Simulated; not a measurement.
Neutral francium inside a hard spherical wall (all orbitals vanish at R), configuration held at [Rn] 7s1 and not refilled when levels cross. Calculated with a radial shooting solver on a logarithmic mesh with Libxc functionals: scalar-relativistic Kohn-Sham, PBEsol, spin-polarised, spherical densities, finite nucleus; open shells are filled with parallel spins first (spin-orbit coupling, left out, can overturn this in heavy ions); Fermi nuclear charge, rms radius 5.6951 fm. Eigenvalues in eV for spin up, with the zero of energy where the potential of the charges vanishes at infinity; a dash marks a level that is unbound or too diffuse for the functional's potential to be trusted. A positive occupied level is held by the wall or, in an anion where self-interaction has pushed it up, behind a barrier. The pressure on the wall is -dE/dV.

\begin{tabular}{lrrrrrrrrr}
R (bohr) & E (hartree) & kinetic (hartree) & e(5d) & e(6s) & e(6p) & e(7s) & e(7p, empty) & e(6d, empty) & pressure (GPa) \\ \hline
free & -24242.2389 & 27882.431 & -57.575 & -28.445 & -12.236 & -2.384 & -0.697 & -0.354 & 0 \\
20 & -24242.2389 & 27882.431 & -57.574 & -28.445 & -12.235 & -2.384 & -0.687 & -0.346 & < 0.0001 \\
12 & -24242.2374 & 27882.444 & -57.458 & -28.329 & -12.125 & -2.289 & -0.309 & -0.133 & 0.0182 \\
10 & -24242.2324 & 27882.474 & -57.249 & -28.124 & -11.931 & -2.062 & 0.290 & 0.173 & 0.108 \\
8 & -24242.2119 & 27882.572 & -56.768 & -27.657 & -11.502 & -1.295 & 1.965 & 0.927 & 0.719 \\
6 & -24242.1085 & 27883.033 & -55.423 & -26.438 & -10.402 & 1.820 & 7.575 & 3.169 & 7.49 \\
3.5 & -24240.0163 & 27891.913 & -42.856 & -16.043 & 1.325 & 37.895 & 56.272 & 23.505 & 614 \\
3 & -24237.4672 & 27901.704 & -34.174 & -7.623 & 12.232 & 69.256 & 94.184 & 40.654 & 2000 \\
2.5 & -24230.9068 & 27925.675 & -18.793 & 10.983 & 36.729 & 133.79 & 169.13 & 76.556 & 7880 \\
2 & -24210.9593 & 27994.934 & 13.835 & 62.201 & 102.22 & 284.24 & 337.49 & 162.64 & 40700 \\
1.5 & -24134.3424 & 28234.384 & 104.35 & 242.05 & 315.01 & 704.94 & 791.50 & 408.94 & 310000 \\
\end{tabular}

Cost: 11 timed runs behind this needed 0.39 to 0.49 s of wall time each (median 0.42 s), on one thread (processor not recorded).
